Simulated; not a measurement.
Reaction (redistribution): `CB(Cl)Br` + `B[Si](O)([SiH3])Cl` → `BB(C)Cl` + `O[Si]([SiH3])(Cl)Br`

Computed with an electronic-structure code on PBE0-D4/def2-TZVP structures; ΔE is electronic, products minus reactants. CCSD(T)/CBS adds triple-zeta CCSD(T) − MP2 to the extrapolated MP2 energy (def2 sets, frozen cores). Functionals use def2-TZVPP. For Br outer-core shells are correlated without core-valence functions, which leaves a few kJ/mol of doubt a bond. Scalar relativity is left out up to krypton. One conformer a species, not always the lowest. Close contacts that the SMILES don't draw, and that count in the energies: Cl···B 2.33 Å in `B[Si](O)([SiH3])Cl`.

| level | ΔE (kJ/mol) |
| --- | --- |
| PBE0-D4 | -36.3 |
| PBE0 | -36.0 |

(1) What does CCSD(T)/CBS give? (An estimate is asked.)

Largest T1 diagnostic among the species: 0.013.

Answers

(1) The program gave: -45.5 kJ/mol. The listed levels differ from it by 9.2, 9.5 kJ/mol.

From PBE to PBE0 (25 % exact exchange), in def2-TZVPP and without D4, ΔE moves by −11.2 kJ/mol. In def2-TZVPP, CCSD(T) changes the Hartree–Fock value by +45.2 kJ/mol (the triples alone add +8.1 kJ/mol) and MP2 changes it by +45.8 kJ/mol.

CCSD(T)/CBS has its own doubt, a few kJ/mol and more with outer-core shells, so smaller differences from it don't rank the levels.

Wall times of runs on species here (7 to 11 atoms): PBE0-D4/def2-TZVPP single point (4 runs), 3.3 to 13 s each; PBE0-D4/def2-TZVP vibrational analysis (3 runs), 2.2 to 4.7 min each. They ran on 2 to 4 threads of Arm Neoverse V1 or Arm Neoverse V2 (where recorded). Some hosts were shared, so the times are rough. The program was a development build.
